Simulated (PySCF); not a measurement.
**Finite-field polarisability of Te⁺ (tellurium, charge +1)**

[Kr] 4d10 5s2 5p3, high-spin 4S determinant. Computed with PySCF 2.14 in aug-cc-pVTZ-PP with one added diffuse shell each of d, f type with ECP28MDF (6s5p5d3f, 67 functions), with scalar relativity through the core potential. Frozen: 4s2 4p6 4d10. Energy changes in a uniform field (μhartree):

```csv
axis,F (au),HF,MP2,CCSD,CCSD(T)
x,0.003,-100.906,-100.191,-100.251,-100.284
x,0.006,-403.736,-400.880,-401.121,-401.254
```

(1) Derive α along x at CCSD(T) from the two fields.

(2) And the mean polarisability at each level?

## Answers

(1) With ΔE = −αF²/2 − γF⁴/24, α = −(16 ΔE(F) − ΔE(2F))/(6F²) = 22.28 bohr³.

(2) HF 22.42, MP2 22.26, CCSD 22.28, CCSD(T) 22.28 bohr³.
